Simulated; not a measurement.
Valence configurations of Po IV. Method: Dirac Kohn-Sham, PBE, spin-unpolarised, spherical densities, point nucleus; open shells are shared between the two j in proportion to 2j + 1; computed with a radial shooting solver on a logarithmic mesh with Libxc functionals. Energies are relative to [Hg] 6p1; eigenvalues in eV.

valence,E (eV),e(4f5/2),e(4f7/2),e(5d3/2),e(5d5/2),e(6p1/2)
[Hg] 6p1,0.000,-205.09,-199.12,-64.084,-60.593,-32.660
[Xe] 4f14 5d10 6s1.5 6p1.5,6.697,-205.97,-199.99,-64.875,-61.373,-33.108
[Xe] 4f14 5d10 6s1 6p2,13.444,-206.83,-200.85,-65.656,-62.143,-33.550
[Xe] 4f14 5d9 6s2 6p2,33.369,-212.10,-206.11,-69.257,-65.625,-34.754
[Xe] 4f14 5d7 6s2 6p4,109.78,-226.20,-220.20,-79.381,-75.467,-38.688
[Xe] 4f14 5d7 6s1 6p5,125.35,-227.80,-221.80,-80.777,-76.842,-39.443
[Xe] 4f13 5d10 6s2 6p2,181.14,-226.83,-220.69,-71.616,-67.791,-35.076
[Xe] 4f12 5d10 6s2 6p3,382.10,-249.16,-242.84,-79.313,-75.152,-37.436
[Xe] 4f12 5d10 6s1 6p4,397.37,-250.81,-244.50,-80.797,-76.616,-38.246
[Xe] 4f11 5d10 6s2 6p4,603.51,-272.03,-265.55,-87.164,-82.665,-39.748

NIST lists [Hg] 6p1 as the ground configuration; this level of theory agrees among the configurations tried. The energies are those of spherical spin-averaged densities, not of single terms.

Timing: 10 timed runs behind this took 0.21 to 0.23 s of wall time each (median 0.22 s), on one thread (processor not recorded).
